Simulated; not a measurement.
Reactions of C2H8O2Si2 (`O[SiH](O)C=C[SiH3]`).

Gas-phase electronic energies from the program, PBE0-D4/def2-TZVP geometries. CBS: MP2 limit from def2 TZ/QZ plus the TZ coupled-cluster correction, frozen cores. This one scheme is used for every species. Double bonds are as drawn, so ΔE can hold a change between cis and trans. DFT in def2-TZVPP. def2 core potentials past Kr. For Sn outer-core shells are correlated without core-valence functions, which leaves a few kJ/mol of doubt a bond. Each species was taken in one conformer, which may not be the lowest. Close contacts that the SMILES don't draw, and that count in the energies: Al···F 2.14 Å in `FC[BH][AlH2]`.

| reaction | CCSD(T)/CBS(def2) (kcal/mol) |
| --- | --- |
| `O[SiH](O)/C=C/[SiH3]` + H₂S → `[SiH3]/C=C\S` + `O[SiH2]O` | 10.4 |
| `O[SiH](O)/C=C/[SiH3]` + `[CH3][AlH][SnH3]` → `[CH3][AlH][SnH2][SiH3]` + `C=C[SiH](O)O` | -10.0 |
| `O[SiH](O)/C=C/[SiH3]` + `FC[BH][AlH2]` → `O[SiH](O)/C=C\[SiH2]F` + `C[BH][AlH2]` | ? |
| `O[SiH](O)/C=C/[SiH3]` + `O[Si](O)(F)F` → `O[SiH](O)O[Si](O)(F)F` + `C=C[SiH3]` | -33.8 |
| `O[SiH](O)/C=C/[SiH3]` + `B[SiH](O)F` → `O[SiH2]/C=C/[SiH3]` + `B[Si](O)(O)F` | -2.7 |
| `O[SiH](O)/C=C/[SiH3]` + `C[SiH](F)N[SiH3]` → `C[SiH](F)N[SiH](O)O` + `[SiH3]/C=C/[SiH3]` | ? |
| `O[SiH](O)/C=C/[SiH3]` + H₂O → `O[SiH](O)O` + `C=C[SiH3]` | -27.2 |
| `O[SiH](O)/C=C/[SiH3]` + `CN([SiH2]F)[SiH2]Cl` → `CN([SiH2]F)[SiH](O)O` + `[SiH3]/C=C\[SiH2]Cl` | 0.3 |
| `O[SiH](O)/C=C/[SiH3]` + `[Cl][SnH]([Cl])[Cl]` → `[SiH3][Sn]([Cl])([Cl])[Cl]` + `C=C[SiH](O)O` | ? |
| `O[SiH](O)/C=C/[SiH3]` + `O[Si](Cl)(Cl)Cl` → `O[SiH](O)/C=C\[SiH2]Cl` + `O[SiH](Cl)Cl` | -2.7 |

Task: Fill in the missing values. (Estimate.)

Result: Computed: `O[SiH](O)/C=C/[SiH3]` + `FC[BH][AlH2]` → `O[SiH](O)/C=C\[SiH2]F` + `C[BH][AlH2]`: -51.5 kcal/mol; `O[SiH](O)/C=C/[SiH3]` + `C[SiH](F)N[SiH3]` → `C[SiH](F)N[SiH](O)O` + `[SiH3]/C=C/[SiH3]`: -5.9 kcal/mol; `O[SiH](O)/C=C/[SiH3]` + `[Cl][SnH]([Cl])[Cl]` → `[SiH3][Sn]([Cl])([Cl])[Cl]` + `C=C[SiH](O)O`: -12.6 kcal/mol.

Largest T1 diagnostic: 0.013, for `[SiH3]/C=C\S`.

Wall-clock times of runs on species here (3 to 15 atoms): PBE0-D4/def2-TZVPP single point (29 runs), 0.2 to 29 s each on 2 to 4 threads, plus one NVIDIA H100 GPU for 7 of the runs; PBE0-D4/def2-TZVP vibrational analysis (18 runs), 0.8 s to 3.1 min each on 2 to 4 threads, plus one NVIDIA H100 GPU for one of the runs. They ran on various AMD EPYC, Arm Neoverse and Intel Xeon processors (where recorded). Some hosts and some GPUs were shared with other jobs. The program was a development build.
